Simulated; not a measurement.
Isolated molecules relaxed with PBE0-D4/def2-TZVP; ΔE leaves out vibrations. CCSD(T)/CBS is the MP2 limit (def2-TZVPP, def2-QZVPP) plus CCSD(T) − MP2 in def2-TZVPP, frozen cores. DFT in def2-TZVPP. B3LYP here is the variant with VWN-RPA as its local correlation; programs differ in this. One conformer a species, not always the lowest. Close contacts that the SMILES don't draw, and that count in the energies: Al···S 2.63 Å in `C[SiH](S)[AlH][OH]`.

`C[SiH](S)[AlH][OH]` + `CC(C)C#N` → `C[SiH](S)C#N` + `C[CH](C)[AlH][OH]`  (formal exchange of groups at the Si–Al bond)

CCSD(T)/CBS gives -29.8 kJ/mol.

Question: Another level gave -8.4 kJ/mol. Which?
A. r2SCAN-D4/def2-TZVPP
B. B3LYP/def2-TZVPP
C. PBE-D4/def2-TZVPP
D. SCS-MP2/def2-TZVPP

Answer: C. PBE-D4 -8.4, B3LYP -30.5, SCS-MP2/def2-TZVPP -36.6, r2SCAN-D4 -18.7 kJ/mol.

Largest T1 diagnostic among the species: 0.012.

In def2-TZVPP, CCSD(T) changes the Hartree–Fock value by +12.9 kJ/mol (the triples alone add +2.9 kJ/mol) and MP2 changes it by +7.1 kJ/mol.

CCSD(T)/CBS has its own doubt, a few kJ/mol and more with outer-core shells, so smaller differences from it don't rank the levels.

Wall times of runs on species here (10 to 14 atoms): PBE-D4/def2-TZVPP single point (4 runs), 1.6 to 3.3 s each; CCSD(T)/def2-TZVPP single point (4 runs), 67 s to 3.7 min each. They ran on 4 threads of various AMD EPYC, Arm Neoverse and Intel Xeon processors. The hosts were shared, and the program was a development build.
